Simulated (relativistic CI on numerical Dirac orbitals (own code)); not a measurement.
# One change at a time: Bk XCI

Base calculation: Dirac-Coulomb-Breit CI, orbitals from a KLI potential per configuration, model QED (radiative potential, 1s self-energy scaled to tabulated hydrogen-like ionisation energies), unscaled Slater integrals.

CI space (outside the closed core 1s2): 2s2 2p3, 2s 2p4, 2p5, 2s2 2p2 3s, 2s2 2p2 3p, 2p4 3s, 2s2 2p2 3d, 2p4 3p, 2p4 3d, 2s 2p3 3s, 2s 2p3 3p, 2s 2p3 3d, 2s2 2p2 4s, 2s2 2p2 4p, 2s2 2p2 4d, 2s2 2p2 4f. Levels of other configurations are missing.

Variants: (1) P86 correlation estimate; (2) configuration mixing switched off. Shifts of the energy above 2s2 2p3 2P°_3/2, in eV, for the lowest level and the first level of each name with at least 55 % of one term (blank where a level changes its place among those of its configuration and J or its character, or is not in the variant):

```tsv
Level	Base	Δ(1)	Δ(2)
2s2 2p3 2P°_3/2	0.0	0.0	0.0
2s2 2p3 4S°_3/2	5149.9	0.0	-2.0
2s2 2p3 2D°_5/2	5169.3	0.0	-2.0
2s2 2p3 2P°_1/2	5255.9	0.0	-0.5
2s 2p4 4P_5/2	5700.3	-0.1	-1.8
2s 2p4 2S_1/2	5860.7	-0.1	-1.5
2s 2p4 4P_3/2	10900.6	-0.1	-2.5
2s 2p4 2D_5/2	10943.6	-0.1	-2.3
2s 2p4 2P_1/2	11056.4	-0.1	-2.0
2s 2p4 2D_3/2	11058.5	-0.1	-1.9
2p5 2P°_3/2	11666.6	-0.2	-9.0
2p5 2P°_1/2	16870.0	-0.2	-3.4
2s2 2p2 3s 4P_3/2	20059.9	+1.3	-0.8
2s2 2p2 3s 2P_1/2	20074.6	+1.3	-1.4
```

At this charge energies of transitions that change n are usually good to better than 1 %, and those within a shell (Δn = 0) to a few per cent.

Ionisation energy from the two ground configurations alone: base 29781.9 eV. The NIST ASD value (theoretical) is 29800 eV.

LS names give the leading component of a level, which can be under half, so a name can repeat, a term be missing and a line seem to break the LS rules.

Run times: 3 timed runs behind this took 0.45 to 0.47 s of wall time each, on one thread (processor not recorded).
